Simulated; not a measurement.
The numbers below are computed, except where a source is named.
Species: Pm17+. Configuration: [Ar] 3d10 4s2 4p5.5 4d8 5s0.5 (fractional occupations, a model configuration).

Level of theory: Dirac Kohn-Sham, PW91, spin-unpolarised, spherical densities, point nucleus; open shells are shared between the two j in proportion to 2j + 1 (a radial shooting solver on a logarithmic mesh with Libxc functionals).

Energy parts (eV):
| part | energy |
|---|---|
| total | -270003.68 |
| kinetic | 292230.52 |
| electron-nucleus | -642587.18 |
| Hartree | 86226.71 |
| exchange-correlation | -5873.73 |

Orbitals (lengths in bohr, moments of r in powers of bohr; <r^-3> diverges for s and p1/2):
orbital     occ.  eigenvalue (eV)      <r^2>  <r^-3>  small-component weight
1s1/2          2        -45396.90  0.0007315       -                5.13e-02
2s1/2          2        -7720.702    0.01150       -                1.12e-02
2p1/2          2        -7333.293   0.008387       -                1.13e-02
2p3/2          4        -6772.763   0.009634    8413                1.05e-02
3s1/2          2        -1999.953    0.07709       -                3.52e-03
3p1/2          2        -1834.177    0.07215       -                3.46e-03
3p3/2          4        -1720.896    0.07932    1752                3.26e-03
3d3/2          4        -1433.263    0.06393   291.1                3.13e-03
3d5/2          6        -1408.690    0.06594   261.8                3.07e-03
4s1/2          2        -694.0903     0.3662       -                1.20e-03
4p1/2    1.83333        -629.2726     0.3796       -                1.14e-03
4p3/2    3.66667        -601.4786     0.4100   434.3                1.08e-03
4d3/2        3.2        -493.5660     0.4386   65.22                9.61e-04
4d5/2        4.8        -488.1356     0.4482   58.39                9.45e-04
5s1/2        0.5        -333.0130      1.337       -                4.82e-04
5p1/2          0        -307.1445      1.441       -                4.54e-04
5p3/2          0        -298.2819      1.527   140.0                4.36e-04
6s1/2          0        -198.1731      3.521       -                2.72e-04

The highest occupied level is 5s1/2 at -333.01 eV. The density falls to 0.001 e/bohr^3 at r = 1.89 bohr. Summed over all electrons, <r^2> = 8.502 bohr^2, which gives a Langevin (diamagnetic) susceptibility term of -6.73 x 10^-6 cm^3/mol.

Timing: the run behind this took 0.18 s of wall time on one thread (processor not recorded).
